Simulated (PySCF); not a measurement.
## Correlation energy of Mt⁸¹⁺ (meitnerium, charge +81)

Starting occupation: [Ar] 3d10. Calculation: PySCF 2.14, in an even-tempered Gaussian basis (17 s from 12 bohr⁻², ratio 2.6; 15 p from 15 bohr⁻², ratio 2.6; 10 d from 15 bohr⁻², ratio 2.6; 5 f from 16 bohr⁻², ratio 2.8); X2C-1e with screened-nucleus spin-orbit coupling, Gaussian nucleus. Frozen: [Ar]; 10 electrons correlated; the 90 highest virtual spinors left out.

MP2 pair energies summed by pair of shells (mhartree):

```json
{"pair": "3d3/2-3d5/2", "energy": "-193.98", "share (%)": "49.4"}
{"pair": "3d5/2-3d5/2", "energy": "-138.19", "share (%)": "35.2"}
{"pair": "3d3/2-3d3/2", "energy": "-60.26", "share (%)": "15.4"}
```

Total MP2 correlation energy: -392.43 mhartree.

The virtual space was cut to 70 spinors, which keep -387.69 of the -392.43 mhartree of MP2 correlation.

| level | correlation energy (mhartree) |
| --- | --- |
| CCSD | -385.45 |
| (T) | -0.06 |
| CCSD(T) | -385.51 |

Diagnostics: T1 = 2.0e-05, largest double amplitude 0.003.

Cost of the coupled-cluster step: 90 s of wall time on 1 thread of Neoverse-V1 (shared host), for 10 occupied and 70 virtual spinors.

At this charge the one-electron X2C treatment keeps the bare 1/r₁₂, with no two-electron picture change or Breit term. The effect here is smaller than on the frozen 1s shell.
